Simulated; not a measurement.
The numbers below are computed, except where a source is named.
Charge is removed step by step from the 6d down level of neutral oganesson, starting from [Rn] 5f14 6d(up 5, down 5) 7s2 7p6. Level of theory: scalar-relativistic Kohn-Sham, PBE, spin-polarised, spherical densities, finite nucleus; Fermi nuclear charge, rms radius 6.14 fm (estimated from 0.836 A^(1/3) + 0.57 fm) (a radial shooting solver on a logarithmic mesh with Libxc functionals).

removed (e)  E - E(0) (eV)  eigenvalue (eV)  E minus straight line (eV)
0                    0.000          -36.095                       0.000
0.125                4.597          -37.500                      -0.639
0.25                 9.370          -38.930                      -1.101
0.375               14.324          -40.383                      -1.383
0.5                 19.461          -41.858                      -1.483
0.625               24.783          -43.354                      -1.396
0.75                30.293          -44.869                      -1.122
0.875               35.993          -46.403                      -0.657
1                   41.887          -47.955                       0.000

Removing the whole electron costs 41.887 eV by Delta-SCF, against 36.095 eV from minus the eigenvalue at the starting occupation. Slater's transition state (half an electron removed) gives 41.858 eV. Integrating minus the eigenvalue over the occupation (Janak's theorem) gives 41.913 eV. In this scalar-relativistic scheme the density is built from large components alone, so the theorem holds only approximately. The mean slope of the eigenvalue, de/dn, is 11.9 eV per electron.

Cost: 9 timed runs behind this needed 0.46 to 0.49 s of wall time each (median 0.48 s), on one thread (processor not recorded).
